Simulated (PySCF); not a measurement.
A GIAO shielding run with PySCF (density fitting, non-relativistic, gas phase) on `C=C[C@@H]1C[Si@H](F)CC1=S`, C₆H₉FSSi:

```
$ OMP_NUM_THREADS=1 python probes_run.py task.json out

{"job": {"kind": "nmr", "xc": "PBE0", "basis": "pcSseg-1"}, "charge": 0, "multiplicity": 1}
C      1.892866     0.343096     1.060635
C      1.639629    -0.543841     0.116917
C      0.524140    -0.474490    -0.896449
C     -0.052041     0.936087    -1.118521
Si    -1.509087     1.116967     0.089628
F     -1.170911     2.124399     1.309990
C     -1.409637    -0.693135     0.672506
C     -0.575488    -1.358941    -0.361449
S     -0.830350    -2.868656    -0.894247
H      1.325737     1.249654     1.184962
H      2.701923     0.196465     1.755875
H      2.233239    -1.446064     0.046123
H      0.899596    -0.894570    -1.834533
H      0.727609     1.687782    -1.008058
H     -0.404554     1.004019    -2.147703
H     -2.783691     1.573249    -0.430289
H     -2.345943    -1.226169     0.818701
H     -0.871797    -0.719534     1.624256
```

Hardware: 1 thread of an Arm Neoverse N1, shared host. The job also computes population analyses, field gradients, ring-centre shieldings.

Question: How large is the calculation?

Answer: 84 electrons, 212 basis functions and 1143 auxiliary functions.

Question: How long does it take, and how much memory does it need?

Answer: 91 s of wall time, with 15 SCF cycles and 5 response iterations; peak memory 0.92 GiB. Times on a shared host scatter by some tens of per cent.
